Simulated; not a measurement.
## Nudged elastic band run: Si$_{17}$H$_{4}$Cl$_{2}$

Input file:

```yaml
crystal:
  lattice:
    - [7.67918, 0.0, 0.0]
    - [3.83959, 6.650365, 0.0]
    - [0.0, 0.0, 17.418765]
  atoms:
    - { symbol: H, position: [0.1666667, 0.1666667, 0.0574094] }
    - { symbol: H, position: [0.6666667, 0.1666667, 0.0574094] }
    - { symbol: H, position: [0.1666667, 0.6666667, 0.0574094] }
    - { symbol: H, position: [0.6666667, 0.6666667, 0.0574094] }
    - { symbol: Si, position: [0.1666667, 0.1666667, 0.1435234] }
    - { symbol: Si, position: [0.6666667, 0.1666667, 0.1435234] }
    - { symbol: Si, position: [0.1666667, 0.6666667, 0.1435234] }
    - { symbol: Si, position: [0.6666667, 0.6666667, 0.1435234] }
    - { symbol: Si, position: [-0.16459998, 0.33226321, 0.19366978] }
    - { symbol: Si, position: [0.33264298, 0.33252209, 0.18905255] }
    - { symbol: Si, position: [-0.16733057, 0.83366805, 0.17494118] }
    - { symbol: Si, position: [0.33269461, 0.83483133, 0.18906732] }
    - { symbol: Si, position: [-0.19007811, 0.34494802, 0.33419753] }
    - { symbol: Si, position: [0.33099583, 0.35608028, 0.32514448] }
    - { symbol: Si, position: [-0.18183586, 0.84093392, 0.30358425] }
    - { symbol: Si, position: [0.33113587, 0.81271358, 0.3251933] }
    - { symbol: Si, position: [-0.01233835, -0.01073735, 0.3632041] }
    - { symbol: Si, position: [0.48643097, 0.00674851, 0.3502979] }
    - { symbol: Si, position: [-0.01254075, 0.52310941, 0.3631475] }
    - { symbol: Si, position: [0.48872285, 0.50551727, 0.39435978] }
    - { symbol: Si, position: [0.96202564, 0.76875464, 0.45483593] }
    - { symbol: Cl, position: [1.02633963, 0.73595766, 0.57071823] }
    - { symbol: Cl, position: [0.60877828, 0.94575075, 0.47224978] }
basis:
  ecutwfc: 420.0
kpoints:
  mp_grid: { grid: [2, 2, 1] }
hamiltonian:
  xc: pbesol
  pseudopotentials: { kind: paw, paw: { folder: soft_1 } }
scf:
  occupations: { method: gaussian, width: 0.02 }
  lower_state_search: "off"
neb:
  images: 5
  f_tol: 0.03
  initial_path: idpp
  max_iterations: 57
  optimiser: lbfgs
  spring: { min: 2.0, max: 10.0 }
  constraints: [{ sites: [0, 1, 2, 3, 4, 5, 6, 7] }]
  final_atoms:
    - { symbol: H, position: [0.16666666, 0.16666666, 0.05740935] }
    - { symbol: H, position: [0.66666664, 0.16666666, 0.05740935] }
    - { symbol: H, position: [0.16666666, 0.66666663, 0.05740935] }
    - { symbol: H, position: [0.66666664, 0.66666663, 0.05740935] }
    - { symbol: Si, position: [0.16666666, 0.16666666, 0.14352338] }
    - { symbol: Si, position: [0.66666664, 0.16666666, 0.14352338] }
    - { symbol: Si, position: [0.16666666, 0.66666663, 0.14352338] }
    - { symbol: Si, position: [0.66666664, 0.66666663, 0.14352338] }
    - { symbol: Si, position: [-0.16452692, 0.33226052, 0.19115699] }
    - { symbol: Si, position: [0.33234778, 0.33223192, 0.19114282] }
    - { symbol: Si, position: [-0.16669288, 0.83334025, 0.17085826] }
    - { symbol: Si, position: [0.3323456, 0.83539852, 0.19112455] }
    - { symbol: Si, position: [-0.16490043, 0.33249447, 0.32936821] }
    - { symbol: Si, position: [0.33235729, 0.33252903, 0.32933261] }
    - { symbol: Si, position: [-0.16670323, 0.83336042, 0.29775663] }
    - { symbol: Si, position: [0.33227004, 0.83529423, 0.32930086] }
    - { symbol: Si, position: [-0.0150772, -0.0149401, 0.36720148] }
    - { symbol: Si, position: [0.52991815, -0.01493857, 0.3671784] }
    - { symbol: Si, position: [-0.01503691, 0.53004108, 0.36721384] }
    - { symbol: Si, position: [0.49994841, 0.50013177, 0.36859067] }
    - { symbol: Si, position: [0.83324304, 0.83340497, 0.44984187] }
    - { symbol: Cl, position: [0.49993322, 1.50068961, 0.48841514] }
    - { symbol: Cl, position: [0.83370117, 0.83323853, 0.56853695] }
  order_check: true
```

Launched with:

```bash
$ dft run input.yaml --threads 2 --pin off --max-ram 5120MiB --backend cpu --events-out ev --progress --plain --runs-dir out
```

Output, in part (warnings, iteration lines):

```
NEB end point (image 0): max|allowed force component| = 8.804e-3 eV/Å (the criterion of neb.relax_end_points is 1.000e-2)
NEB end point (image 6): max|allowed force component| = 2.144e-2 eV/Å (the criterion of neb.relax_end_points is 1.000e-2)
NEB iter   1: max|band force component| = 3.999e0 eV/Å  barrier→ = 4.0412 eV  barrier← = 4.7207 eV  Δτ_max = 0.0626 Å  (90 SCF iters)
NEB iter   2: max|band force component| = 3.731e0 eV/Å  barrier→ = 3.9648 eV  barrier← = 4.6443 eV  Δτ_max = 0.2000 Å  (47 SCF iters)
NEB iter   3: max|band force component| = 2.870e0 eV/Å  barrier→ = 3.8475 eV  barrier← = 4.5270 eV  Δτ_max = 0.2000 Å  (48 SCF iters)
NEB iter   4: max|band force component| = 1.954e0 eV/Å  barrier→ = 3.7374 eV  barrier← = 4.4169 eV  Δτ_max = 0.2000 Å  (48 SCF iters)
NEB iter   5: max|band force component| = 1.161e0 eV/Å  barrier→ = 3.6112 eV  barrier← = 4.2907 eV  Δτ_max = 0.2000 Å  (49 SCF iters)
NEB iter   6: max|band force component| = 1.019e0 eV/Å  barrier→ = 3.4544 eV  barrier← = 4.1339 eV  Δτ_max = 0.2000 Å  (48 SCF iters)
NEB iter   7: max|band force component| = 1.062e0 eV/Å  barrier→ = 3.2589 eV  barrier← = 3.9384 eV  Δτ_max = 0.0179 Å  (47 SCF iters)
NEB iter   8: max|band force component| = 1.040e0 eV/Å  barrier→ = 3.2407 eV  barrier← = 3.9203 eV  Δτ_max = 0.1282 Å  (35 SCF iters)
[... lines left out ...]
NEB iter  57: max|band force component| = 5.253e-1 eV/Å  barrier→ = 2.4321 eV  barrier← = 3.1116 eV  CI = image 3  Δτ_max = 0.0079 Å  (24 SCF iters)
Error: NEB band did not converge after 57 iterations: max|band force component| = 5.25e-1 eV/Å (threshold 3.0e-2); raise `neb.max_iterations` in a new run, which can start from the last band evaluated (`neb.initial_path`, with `crystal.atoms` and `neb.final_atoms` set to its first and last images), …
```

It did not converge within its limit. The band didn't meet its force threshold, so its energies are provisional: the largest band force was still 0.53 eV/Å, and over the last iterations the top stayed at 2.44 eV. Neighbouring images lie up to 2.1 Å apart, so the band is torn or far too coarse. Limits of this set-up: coarse k mesh, thin slab, slab without dipole correction, no dispersion correction for a molecule that may bind weakly, PAW files made for another functional, a typed lattice constant that wasn't relaxed here.

Final band (atoms are numbered from 1 in the order of the input):

```csv
image,path coordinate (Å),energy (eV),Si18–Cl23 (Å),Si21–Cl22 (Å),Si18–Si21 (Å)
0,0.00,0.00,2.27,2.06,3.65
1,2.06,0.90,2.47,2.10,3.57
2,3.25,2.02,3.55,2.16,3.68
3,4.29,2.43,3.97,2.29,3.31
4,4.92,1.94,3.80,2.58,2.70
5,5.65,0.43,3.76,3.15,2.47
6,7.46,-0.68,4.05,4.48,2.48
```

Time of the run: 64 min on 2 threads of Arm Neoverse N1, on a shared host, peak memory 1.9 GiB.
